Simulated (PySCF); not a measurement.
H₂B, charge +1, singlet, at a GFN2-xTB geometry (a state made from the parent by changing its charge). Base run: PBE/def2-SVPD in PySCF.

Here is a job for PySCF.
```python
from pyscf import gto, scf, dft, solvent

mol = gto.Mole()
mol.atom = '''
    B     0.000000    0.000000    0.000000
    H    -0.000000   -0.000000   -1.175394
    H     0.000000    0.000000    1.175394
'''
mol.basis = 'def2-svpd'
mol.charge = 1
mol.spin = 0
mol.verbose = 4
mol.build()

mf = dft.RKS(mol)
mf.xc = 'pbe'
mf.kernel()
```

Variants of this job, named by their change:

```
change                                                     ΔE vs base (kcal/mol)  HOMO-LUMO gap (eV)
---------------------------------------------------------  ---------------------  ------------------
base                                                                       0.000                6.82
model = IEF-PCM; solvent = 2-propanol                                      -68.7                6.78
model = IEF-PCM; solvent = methanol                                        -70.2                6.78
model = IEF-PCM; solvent = tetrahydrofuran                                     …                6.78
model = IEF-PCM; solvent = 2-propanol; lebedev_order = 41                  -68.7                6.78
model = IEF-PCM; solvent = dichloromethane                                     …                6.78
model = C-PCM; solvent = 2-propanol                                        -68.7                6.78
model = IEF-PCM; solvent = 2-propanol; vdw_scale = 1.0                     -82.7                6.76
model = COSMO; solvent = 2-propanol                                        -66.9                6.78
model = IEF-PCM; solvent = 2-propanol; r_probe = 0.5                      -56.01                6.81
model = IEF-PCM; solvent = 2-propanol; lebedev_order = 11                  -68.7                6.79
model = IEF-PCM; solvent = 2-propanol; vdw_scale = 1.4                         …                6.79
```

Task: Fill in the missing entries.

Result: 
- model = IEF-PCM; solvent = tetrahydrofuran, ΔE vs base (kcal/mol): -62.71
- model = IEF-PCM; solvent = dichloromethane, ΔE vs base (kcal/mol): -64.4
- model = IEF-PCM; solvent = 2-propanol; vdw_scale = 1.4, ΔE vs base (kcal/mol): -58.86

The base is the gas phase, so ΔE is the electrostatic part of solvation at a fixed geometry, without cavity and dispersion terms.
